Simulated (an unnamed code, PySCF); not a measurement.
Another site gives an ion 67458.35 eV lower (`O[SiH2]Br`) at the level CAM-B3LYP-D3(BJ)/def2-TZVPD (PySCF).

Z-matrix (Å, degrees):
```
N
H 1 1.0074
C 1 1.4503 2 113.76
H 3 1.0908 1 109.47 2 172.90
H 3 1.0916 4 107.14 1 120.74
H 3 1.0944 4 107.64 5 115.99
Si 1 1.7023 2 118.62 3 -165.87
O 7 1.6506 1 117.44 2 81.39
H 8 0.9585 7 119.61 1 74.86
H 7 1.4718 8 103.61 9 -166.50
H 7 1.4807 10 114.19 8 -117.51
```
Charge 0, multiplicity 1.

Method: frozen-core CCSD(T)/def2-TZVPD // CAM-B3LYP-D3(BJ)/def2-TZVPD run with the unnamed code.

HF energy: -460.34368 Ha
MP2 correlation energy: -0.74230 Ha

Question: Estimate the CCSD correlation energy, the (T) correction, the total energy and the T1 diagnostic.

Answer: 
```yaml
CCSD correlation energy: -0.78162 Ha
"(T) correction": -0.02802 Ha
CCSD(T) total energy: -461.15333 Ha
T1 diagnostic: 0.011
```
